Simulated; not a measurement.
Numerical settings for neutral nobelium, [Rn] 5f14 7s2. Method: non-relativistic Kohn-Sham, LDA (Slater exchange, Perdew-Wang correlation), spin-unpolarised, spherical densities, point nucleus; relativity is left out, which matters for an element this heavy; computed with a radial shooting solver on a logarithmic mesh with Libxc functionals. The defaults (mesh step 0.008 in ln r, mesh end at 40 bohr or more with all orbitals vanishing there, Anderson mixing 0.5 over 9 steps, residual threshold near 1e-9 with the energy settled to 1e-9 hartree or 1e-11 of itself, here a cap of 96 iterations) give E = -32783.241 hartree and 7s at -3.501 eV in 14 iterations. Run on one thread of a shared host, so times are rough (Arm Neoverse V1): 0.15 s of CPU time, 0.15 s wall, 14 iterations on 2728 mesh points. Changes against that run (0 stands for a change within the tolerance of the run):

mesh step in ln r 0.005: iterations 14; converged yes; E (mhartree) 0; e(7s) (meV) 0; CPU (s) 0.24
mesh step in ln r 0.012: iterations 14; converged yes; E (mhartree) 0; e(7s) (meV) 0; CPU (s) 0.11
mesh step in ln r 0.003: iterations 14; converged yes; E (mhartree) 0; e(7s) (meV) 0; CPU (s) 0.38
mesh end (bohr) 2: iterations 14; converged level above zero; E (mhartree) +2.78e+04; e(7s) (meV) +2.37e+05; CPU (s) 0.12
mesh end (bohr) 8: iterations 15; converged yes; E (mhartree) +25.4; e(7s) (meV) +828; CPU (s) 0.15
residual threshold 1e-13: iterations 20; converged yes; E (mhartree) 0; e(7s) (meV) 0; CPU (s) 0.19
residual threshold 1e-16: iterations 96; converged no; E (mhartree) 0; e(7s) (meV) 0; CPU (s) 0.48
mixing 1: iterations 13; converged yes; E (mhartree) 0; e(7s) (meV) 0; CPU (s) 0.15
linear mixing, mixing 0.05: iterations 96; converged no; E (mhartree) +0.00491; e(7s) (meV) -8.2; CPU (s) 0.79
linear mixing, mixing 0.2: iterations 87; converged yes; E (mhartree) 0; e(7s) (meV) 0; CPU (s) 0.61
mixing history 3: iterations 16; converged yes; E (mhartree) 0; e(7s) (meV) 0; CPU (s) 0.16
iteration cap 3: iterations 3; converged no; E (mhartree) +13.9; e(7s) (meV) +194; CPU (s) 0.05

Settled on a wrong energy, with an occupied level pushed above zero by the early mesh end: mesh end (bohr) 2 (+27.8 hartree). Apart from these: settings that end as converged yet miss the energy by more than 1 mhartree: mesh end (bohr) 8 (+0.0254 hartree). A mesh that ends early acts as a hard wall.
